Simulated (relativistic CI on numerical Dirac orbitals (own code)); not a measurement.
# Fr⁴²⁺: q coefficients and field-shift factors

Method of calculation: Dirac-Coulomb-Breit CI, KLI orbitals optimised for each configuration, derivatives by finite differences, unscaled Slater integrals, QED left out (own radial code, finite nucleus).

CI space (outside the closed core [Ar] 3d10): 4s2.4p6.4d9, 4s2.4p6.4d8.4f, 4s2.4p5.4d10, 4s.4p6.4d10, 4s2.4p5.4d9.4f, 4s.4p6.4d9.4f, 4s2.4p6.4d8.5s, 4s2.4p4.4d10.4f. Levels of other configurations are missing.

With x = (α/α₀)² − 1 an excitation energy changes as ω = ω₀ + qx; K = 2q/ω₀ is the relative enhancement. Terms are leading LS components, so labels can repeat. The field-shift factor is F = δν/δ⟨r²⟩ for the transition from the lowest level.

Lowest level 4s2.4p6.4d9 2D_5/2.

```
                  Level  ω₀ (cm⁻¹)  q (cm⁻¹)        K  F (GHz/fm²)
     4s2.4p6.4d9 2D_3/2     327261    335600     2.05         17.9
 4s2.4p6.4d8.4f 4F°_5/2    2050577     10320   0.0101         56.2
 4s2.4p6.4d8.4f 4P°_3/2    2050779    109800    0.107         52.7
 4s2.4p6.4d8.4f 4F°_7/2    2067188     19130   0.0185           57
4s2.4p6.4d8.4f 2I°_13/2    2096031      6023  0.00575         57.1
 4s2.4p6.4d8.4f 2F°_5/2    2099382     21390   0.0204         56.9
 4s2.4p6.4d8.4f 4G°_9/2    2101215     17830    0.017         57.6
   4s2.4p5.4d10 2P°_3/2    2112283    245300    0.232         50.9
4s2.4p6.4d8.4f 4H°_11/2    2117183     13680   0.0129         57.4
 4s2.4p6.4d8.4f 2G°_7/2    2134244     21330     0.02         56.5
 4s2.4p6.4d8.4f 2D°_3/2    2140674     20360    0.019         57.5
 4s2.4p6.4d8.4f 2H°_9/2    2161386     25710   0.0238         58.5
4s2.4p6.4d8.4f 4I°_15/2    2163426     90250   0.0834         63.3
```

At this charge energies of transitions that change n are usually good to better than 1 %, and those within a shell (Δn = 0) to a few per cent.
